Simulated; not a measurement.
Reactions of CH$_{6}$OS$_{2}$Si (`CS[SiH](O)S`).

Program: an electronic-structure code. Geometries: PBE0-D4/def2-TZVP. ΔE: electronic, gas phase. CBS: MP2 limit from def2 TZ/QZ plus the TZ coupled-cluster correction, frozen cores. This one scheme is used for every species. DFT in def2-TZVPP. Each species was taken in one conformer, which may not be the lowest. Close contacts that the SMILES don't draw, and that count in the energies: S···B 2.15 Å in `CBCS`.

```tsv
reaction	CCSD/CBS(def2) (kJ/mol)	r2SCAN-D4 (kJ/mol)	CCSD(T)/CBS(def2) (kJ/mol)
`CS[SiH](O)S` + `CBCS` → `CBCSC` + `O[SiH](S)S`	3	13	9
`CS[SiH](O)S` + `CO[Si](F)(F)F` → `O[SiH](F)S` + `CO[Si](F)(F)SC`	7	4	6
`CS[SiH](O)S` + CH₄ → `CS[SiH](C)S` + H₂O	99	104	97
`CS[SiH](O)S` + `F[SiH](F)[SiH3]` → `CS[SiH2]S` + `O[Si](F)(F)[SiH3]`	-25	-25	-25
`CS[SiH](O)S` + CH₃OH → `CO[SiH](O)S` + CH₃SH	-47	-42	-44
`CS[SiH](O)S` + CH₄ → `C[SiH](O)S` + CH₃SH	61	67	64
`CS[SiH](O)S` → H₂O + `CS[Si]S`	228	234	224
`CS[SiH](O)S` → `O[SiH]` + `CSS`	347	364	349
`CS[SiH](O)S` + NH₃ → `N[SiH](O)S` + CH₃SH	-1	6	4
`CS[SiH](O)S` → `SCO[SiH2]S`	150	151	151
```

Largest T1 diagnostic: 0.016, for `O[SiH]`.

Wall-clock times of runs on species here: PBE0-D4/def2-TZVP vibrational analysis (18 runs), 0.8 s to 4 min each. They ran on 2 to 4 threads of various AMD EPYC, Arm Neoverse and Intel Xeon processors (where recorded), plus one NVIDIA H100 GPU for one of the runs. Some shared hosts and GPUs; development build.
